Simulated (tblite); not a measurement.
Species: C₉H₇OS (charge +1).
SMILES with atom numbers: `[CH3:1][C:2](=[S:3])[c:4]1[cH:5][cH:6][cH:7][c:8]([C:9]#[O+:10])[cH:11]1` (hydrogens: H12, H13, H14 on C1; H15 on C5; H16 on C6; H17 on C7; H18 on C11)

Structure optimised with GFN2-xTB, isolated species.

(1) What internal coordinates does the optimisation give?

Answers

(1) 
```json
{"bond": "C1–C2", "length (Å)": "1.481"}
{"bond": "C2=S3", "length (Å)": "1.634"}
{"bond": "C2–C4", "length (Å)": "1.469"}
{"bond": "C4–C5", "length (Å)": "1.403"}
{"bond": "C5–C6", "length (Å)": "1.392"}
{"bond": "C6–C7", "length (Å)": "1.374"}
{"bond": "C7–C8", "length (Å)": "1.425"}
{"bond": "C8–C9", "length (Å)": "1.356"}
{"bond": "C9≡O10", "length (Å)": "1.130"}
{"bond": "C8–C11", "length (Å)": "1.418"}
{"bond": "C4–C11", "length (Å)": "1.387"}
{"bond": "C1–H12, C1–H13, C1–H14", "length (Å)": "1.090"}
{"bond": "C5–H15", "length (Å)": "1.079"}
{"bond": "C6–H16", "length (Å)": "1.079"}
{"bond": "C7–H17", "length (Å)": "1.078"}
{"bond": "C11–H18", "length (Å)": "1.079"}
```

Bonds in one row agree within 0.01 Å and their mean is given. A selection of angles:
```json
{"angle": "C1–C2–S3", "degrees": "122.2"}
{"angle": "C1–C2–C4", "degrees": "119.7"}
{"angle": "S3–C2–C4", "degrees": "118.0"}
{"angle": "C2–C4–C5", "degrees": "121.8"}
{"angle": "C2–C4–C11", "degrees": "119.0"}
{"angle": "C5–C4–C11", "degrees": "119.2"}
{"angle": "C4–C5–C6", "degrees": "121.0"}
{"angle": "C5–C6–C7", "degrees": "121.1"}
{"angle": "C6–C7–C8", "degrees": "118.7"}
{"angle": "C7–C8–C9", "degrees": "120.3"}
{"angle": "C7–C8–C11", "degrees": "120.1"}
{"angle": "C9–C8–C11", "degrees": "119.6"}
{"angle": "C8–C9–O10", "degrees": "178.9"}
{"angle": "C4–C11–C8", "degrees": "119.9"}
```

Dihedral angles: C1–C2–C4–C5 28° (synperiplanar). The mirror-image conformer, all signs reversed, is as good.

C7 (aromatic CH carbon) is planar (angles 121.5°, 119.8° and 118.7°, sum 360.0°, 0.00 Å off the plane of its three neighbours). C2 (thiocarbonyl carbon) is planar (angles 122.2°, 119.7° and 118.0°, sum 359.9°, 0.02 Å off the plane of its three neighbours). C4 (substituted aromatic carbon) is planar (angles 121.8°, 119.2° and 119.0°, sum 359.9°, 0.02 Å off the plane of its three neighbours). C8 (substituted aromatic carbon) is planar (angles 120.3°, 120.1° and 119.6°, sum 360.0°, 0.01 Å off the plane of its three neighbours). C6 (aromatic CH carbon) is planar (angles 121.1°, 119.5° and 119.4°, sum 360.0°, 0.01 Å off the plane of its three neighbours). Of the pairs four or more bonds apart, S3···H18 is among the closest relative to their van der Waals radii: 2.62 Å, 87 % of the sum of Bondi's values. The 9 C–C bonds span 1.356 Å (C8–C9, drawn single) to 1.481 Å (C1–C2, drawn single), a spread of 0.125 Å.

Point group: C1 (no symmetry element, even within 0.4 Å). Its GFN2-xTB frequencies are all real (lowest 44 cm⁻¹). 3 starts were optimised and ended at 0.00, 0.58 and 0.58 kcal/mol (GFN2-xTB); the lowest of these is shown.

Time: 4.2 s wall. Hardware: one thread, AMD EPYC (x86_64), shared host with 64 logical CPUs at a one-minute load of 62. This is the geometry optimisation.

The numbers are calculated, not measured.
